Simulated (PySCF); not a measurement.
Relatives of boron trifluoride: B–F bond dissociation enthalpy (kJ/mol), weakest such bond computed

Energies: M06-2X/def2-TZVP (PySCF, density fitting, integration grid level 3) on PBE0-D3(BJ)/def2-SVP structures. Enthalpies at 298.15 K use unscaled PBE0-D3(BJ)/def2-SVP harmonic frequencies.

Starting point: boron trifluoride, `FB(F)F` (BF3), 711 (F• + `F[B]F`).

```jsonl
{"molecule": "vinyldifluoroborane, C=CB(F)F (C2H3BF2)", "value": "719", "change": "7", "site or products": "C=C[B]F + F•"}
{"molecule": "borane,difluoromethyl, CB(F)F (CH3BF2)", "value": "720", "change": "9", "site or products": "C[B]F + F•"}
{"molecule": "ethylidifluoroborane, CCB(F)F (C2H5BF2)", "value": "721", "change": "9", "site or products": "CC[B]F + F•"}
```

Gas phase, one low conformer a species, no spin-orbit coupling; the best conformer of a species may have been missed, which can turn small differences round.

How does the value change on going from the starting point to bis(difluoroboryl)methane, `FB(F)CB(F)F` (CH2B2F4)?

It rises by 5 to 716 (F• + `F[B]CB(F)F`).

Differences come from unrounded values, so a last digit can differ from that of the printed terms.

Cost: 5 timed runs behind this (inputs of 4 to 10 atoms) took 35 s to 14 min of wall time each (median 7.9 min), on one thread of Arm Neoverse V1 or Arm Neoverse V2. The hosts were shared with other jobs.
